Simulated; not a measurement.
Reactions of `O[SiH](F)[TeH]`.

Gas-phase electronic energies from the program, PBE0-D4/def2-TZVP geometries. CCSD(T)/CBS adds triple-zeta CCSD(T) − MP2 to the extrapolated MP2 energy (def2 sets, frozen cores). This one scheme is used for every species. DFT in def2-TZVPP. Elements past krypton have def2 core potentials. For Ge, Te outer-core shells are correlated without core-valence functions, which leaves a few kJ/mol of doubt a bond. Scalar relativity is left out up to krypton. Each species was taken in one conformer, which may not be the lowest.

| reaction | ωB97X-V (eV) |
| --- | --- |
| `O[SiH](F)[TeH]` + `CC(O)[SiH3]` → `O[SiH]([SiH3])[TeH]` + `CC(O)F` | 1.49 |
| `O[SiH](F)[TeH]` + `[SiH3]NBS` → `O[SiH](F)NBS` + `[SiH3][TeH]` | -0.28 |
| `O[SiH](F)[TeH]` + `BCC(=N)N` → `N=C(N)[TeH]` + `BC[SiH](O)F` | 0.40 |
| `O[SiH](F)[TeH]` + `CN([SiH2]O)[SiH2]Cl` → `O[SiH2][TeH]` + `CN([SiH2]Cl)[SiH](O)F` | -0.13 |
| `O[SiH](F)[TeH]` + `C[SiH](O)N[SiH2]O` → `C[Si@H](O)N[Si@@H](O)F` + `O[SiH2][TeH]` | -0.18 |
| `O[SiH](F)[TeH]` + `O[SiH2]C[Si](O)(O)O` → `O[SiH2]C[SiH](O)F` + `O[Si](O)(O)[TeH]` | 0.01 |
| `O[SiH](F)[TeH]` + `[CH3][GeH3]` → `[CH3][GeH2][TeH]` + `O[SiH2]F` | -0.10 |
| `O[SiH](F)[TeH]` + `N[Si](O)(O)O` → `N[SiH](O)F` + `O[Si](O)(O)[TeH]` | -0.01 |
| `O[SiH](F)[TeH]` + `C[S][Zn][Cl]` → `O[Si](F)(Cl)[TeH]` + `C[S][ZnH]` | 0.34 |
| `O[SiH](F)[TeH]` + `CO[SiH2][AlH][CH3]` → `CO[SiH2][SiH](O)F` + `[CH3][AlH][TeH]` | -0.64 |

(1) Give the CCSD(T)/CBS values in the same order. (An estimate is asked.)

Largest T1 diagnostic: 0.014, for `C[S][ZnH]`.

## Answers

(1) The calculation gave: 1.60, -0.29, 0.34, -0.15, -0.19, 0.00, -0.13, -0.02, 0.41, -0.65 eV.

Wall-clock times of runs on species here (6 to 15 atoms): PBE0-D4/def2-TZVPP single point (29 runs), 0.95 to 10 s each on 2 to 4 threads, plus one NVIDIA H100 GPU for 7 of the runs; PBE0-D4/def2-TZVP vibrational analysis (19 runs), 38 s to 3.9 min each on 2 to 4 threads. They ran on various AMD EPYC, Arm Neoverse and Intel Xeon processors (where recorded). Some hosts and some GPUs were shared with other jobs. The program was a development build.
